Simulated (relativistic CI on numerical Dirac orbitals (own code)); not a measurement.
# What each ingredient does to the levels of Bh2+

Base calculation: Dirac-Coulomb-Breit CI, KLI orbitals optimised for each configuration, a model potential for QED, valence Slater integrals scaled by 0.85, P86 correlation energy added to each configuration.

CI space (outside the closed core [Rn] 5f14): 6d4 7s, 6d3 7s2, 6d5, 6d4 7p, 6d2 7s2 7p, 6d3 7s 7p, 6d4 7d, 6d3 7s 6f, 6d4 7f, 6d4 8s, 6d2 7s2 6f, 6d3 7s 8s, 6d3 7s 8p, 6d3 7s 7d, 6d2 7s2 7f, 6d4 8p, 6d4 6f, 6d3 7s 9s, 6d3 7s 8d, 6d3 7p 7d, 6d4 9s, 6d3 7s 9p, 6d3 7s 5g, 6d2 7s 7p 7d, 6d4 8d, 6d3 7s 10s, 6d4 9p, 6d2 7s 7p2, 6d 7s2 7p2, 6d2 7p3, 6d 7s 7p3, 6d2 7p2 7d, 6d 7s 6f 7p2, 6d2 7s2 7d, 6d 7s2 7p 7d, 6d 7s2 6f 7d, 6d3 7p2, 6d2 6f 7p2, 6d2 7s2 8s, 6d 7s2 7p 8s, 6d 7s2 6f 8s. Double excitations out of closed p, d and f shells are left out; levels of such configurations are missing from the list, as are those of other unlisted configurations, and high levels can miss mixing partners.

Variants: (1) valence Slater integrals scaled by 0.75; (2) no correlation estimate; (3) QED terms removed; (4) only the first 3 configurations. Shifts of the energy above 6d4 7s 6D_1/2, in cm⁻¹, for the lowest level and the first level of each name with at least 55 % of one term (blank where a level changes its place among those of its configuration and J or its character, or is not in the variant):

```tsv
Level	Base	Δ(1)	Δ(2)	Δ(3)	Δ(4)
6d4 7s 6D_1/2	0.0	0.0	0.0	0.0	0.0
6d4 7s 6D_3/2	5250.0	+325.6	-33.7	-30.3	-284.3
6d4 7s 6D_5/2	9558.5	+326.9	+14.7	-33.9	-391.8
6d4 7s 6D_7/2	12339.7	+148.5	+10.0	-38.2	-332.5
6d4 7s 6D_9/2	14109.6	-148.6	-2.1	-37.2	-191.2
6d4 7s 4H_13/2	31841.4	-1577.7	+49.6	-29.8	-333.4
6d3 7s 7p 6G°_3/2	44506.0	+1212.2	-3378.2	-150.0	
6d4 7s 2I_13/2	45734.1	-2092.5	+287.9	+30.0	-331.6
```

Correlation outside the listed configurations is missing or only estimated: errors of thousands of cm⁻¹ between configurations and terms are usual at this charge. Rates and lifetimes follow the computed energies and can be off by large factors. The fine structure of a lone outer electron comes out too small, for d and f at times inverted, and misplaced configurations move strength between like terms.

Ionisation energy from the two ground configurations alone: base 26.63 eV; valence Slater integrals scaled by 0.75 26.48 eV; no correlation estimate 25.66 eV; QED terms removed 26.68 eV. The NIST ASD value (semi-empirical) is 26.7 eV.

LS names give the leading component of a level, which can be under half, so a name can repeat, a term be missing and a line seem to break the LS rules.

Cost: 5 timed runs behind this took 0.66 to 20 s of wall time each (median 20 s), on one thread of AMD EPYC 7R43 (Zen 3). The hosts were shared, so the times are rough.
